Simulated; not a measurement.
Exchange energies: the exact (Fock) value of the Kohn-Sham orbitals and density-functional approximations, in hartree. Species: Cr [Ar] 3d5 4s1; Lr3+ [Rn] 5f14; Ba2+ [Xe]; Cm+ [Rn] 5f7 7s2. Method: non-relativistic Kohn-Sham, PBE, spin-polarised, spherical densities, point nucleus; computed with a radial shooting solver on a logarithmic mesh with Libxc functionals. Every spin shell is full or empty, so the densities are truly spherical. Functionals are evaluated on that one density, not self-consistently.

functional,Cr,Lr3+,Ba2+,Cm+
exact,-47.6304,-519.344,-188.849,-462.192
LDA,-44.570,-501.89,-180.05,-446.00
B88,-47.793,-519.74,-188.87,-462.46
PBE,-47.550,-517.75,-188.03,-460.66
RPBE,-47.734,-518.25,-188.36,-461.13
PW91,-47.758,-519.65,-188.81,-462.38
OPTX,-47.957,-530.87,-191.35,-471.91
B86b,-47.815,-519.35,-188.80,-462.13
G96,-47.875,-521.95,-189.51,-464.38
EV93,-48.018,-516.51,-188.12,-459.63
APBE,-48.024,-520.47,-189.36,-463.17
SCAN,-47.874,-519.38,-189.10,-462.22
r2SCAN,-47.740,-518.21,-188.59,-461.14
MS2,-47.678,-515.92,-187.67,-459.07
Tao-Mo,-47.573,-515.17,-187.27,-458.37

Timing: 4 timed runs behind this needed 0.15 to 0.32 s of wall time each, on one thread (processor not recorded).
